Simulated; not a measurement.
def2 core potentials replace the inner electrons of Sn.

B3LYP has the VWN-RPA correlation part, as in Gaussian. 

## adamantane-like cage (HSn)3(isopropylSn)S6 (charge 0, multiplicity 1)

The numbers are results of B3LYP-D3(BJ)/def2-SVP // PBE0-D3(BJ)/def2-SVP run with an electronic-structure code, not measurements.

* **HOMO**: -7.01 eV
* **dipole moment**: 2.03 D
* **LUMO**: -2.03 eV
* **HOMO–LUMO gap**: 4.98 eV
* **total energy**: -3366.6464 Ha

Bonds (Å): Sn1–S5 2.426, Sn1–S6 2.430, Sn1–S7 2.426, Sn1–C14 2.163, Sn2–S5 2.414, Sn2–S9 2.418, Sn2–S10 2.418, Sn2–H11 1.706, Sn3–S6 2.411, Sn3–S8 2.419, Sn3–S10 2.419, Sn3–H12 1.706, Sn4–S7 2.414, Sn4–S8 2.418, Sn4–S9 2.418, Sn4–H13 1.706, C14–C15 1.521, C14–C16 1.521, C14–H17 1.103, C15–H18 1.104, C15–H19 1.102, C15–H20 1.101, C16–H21 1.102, C16–H22 1.101, C16–H23 1.104. Bond angles (°): S5–Sn1–S6 111.5, S5–Sn1–S7 112.0, S5–Sn1–C14 108.2, S6–Sn1–S7 111.6, S6–Sn1–C14 105.1, S7–Sn1–C14 108.1, S5–Sn2–S9 112.1, S5–Sn2–S10 112.3, S5–Sn2–H11 107.0, S9–Sn2–S10 112.0, S9–Sn2–H11 106.4, S10–Sn2–H11 106.5, S6–Sn3–S8 112.2, S6–Sn3–S10 112.2, S6–Sn3–H12 107.2, S8–Sn3–S10 112.0, S8–Sn3–H12 106.4, S10–Sn3–H12 106.4, S7–Sn4–S8 112.2, S7–Sn4–S9 112.1, S7–Sn4–H13 107.0, S8–Sn4–S9 112.1, S8–Sn4–H13 106.5, S9–Sn4–H13 106.4, Sn1–S5–Sn2 104.2, Sn1–S6–Sn3 104.4, Sn1–S7–Sn4 104.2, Sn3–S8–Sn4 103.8, Sn2–S9–Sn4 103.9, Sn2–S10–Sn3 103.8, Sn1–C14–C15 109.3, Sn1–C14–C16 109.3, Sn1–C14–H17 103.7, C15–C14–C16 113.8, C15–C14–H17 110.1, C16–C14–H17 110.1, C14–C15–H18 110.1, C14–C15–H19 111.6, C14–C15–H20 112.3, H18–C15–H19 107.3, H18–C15–H20 107.6, H19–C15–H20 107.8, C14–C16–H21 111.6, C14–C16–H22 112.3, C14–C16–H23 110.1, H21–C16–H22 107.7, H21–C16–H23 107.3, H22–C16–H23 107.6.
